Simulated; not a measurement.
Consider the ligand exchange at the Si–C bond: `[SiH3]C1[SiH2]S1` + `OB(O)O` → `OB(O)O[SiH3]` + `C1[SiH2]S1`.

Isolated molecules relaxed with PBE0-D4/def2-TZVP; ΔE leaves out vibrations. CBS: MP2 limit from def2 TZ/QZ plus the TZ coupled-cluster correction, frozen cores. This one scheme is used for every species. DFT in def2-TZVPP. B3LYP here is the variant with VWN-RPA as its local correlation; programs differ in this. Each species was taken in one conformer, which may not be the lowest.

CCSD(T)/CBS gives -76.2 kJ/mol.

(1) Another level gave -78.1 kJ/mol. Which?
A. B3LYP/def2-TZVPP
B. r2SCAN/def2-TZVPP
C. PBE/def2-TZVPP
D. HF/def2-TZVPP

Largest T1 diagnostic among the species: 0.013.

Results:

(1) B. r2SCAN -78.1, PBE -68.7, B3LYP -85.6, HF/def2-TZVPP -100.6 kJ/mol.

In def2-TZVPP, CCSD(T) changes the Hartree–Fock value by +23.2 kJ/mol (the triples alone add +3.8 kJ/mol) and MP2 changes it by +25.4 kJ/mol. The D4 term adds +5.9 kJ/mol with B3LYP and +3.1 kJ/mol with PBE0; it sums over pairs of atoms, weighted by their polarisabilities, and B3LYP, whose exchange is more repulsive, gets the larger term.

CCSD(T)/CBS has its own doubt, a few kJ/mol and more with outer-core shells, so smaller differences from it don't rank the levels.

Wall-clock times of runs on species here (7 to 10 atoms): PBE0-D4/def2-TZVPP single point (4 runs), 1.3 to 6.5 s each; PBE0-D4/def2-TZVP vibrational analysis (3 runs), 1.8 to 3.8 min each. They ran on 2 to 4 threads of various AMD EPYC and Arm Neoverse processors. The hosts were shared, so the times are rough. The program was a development build.
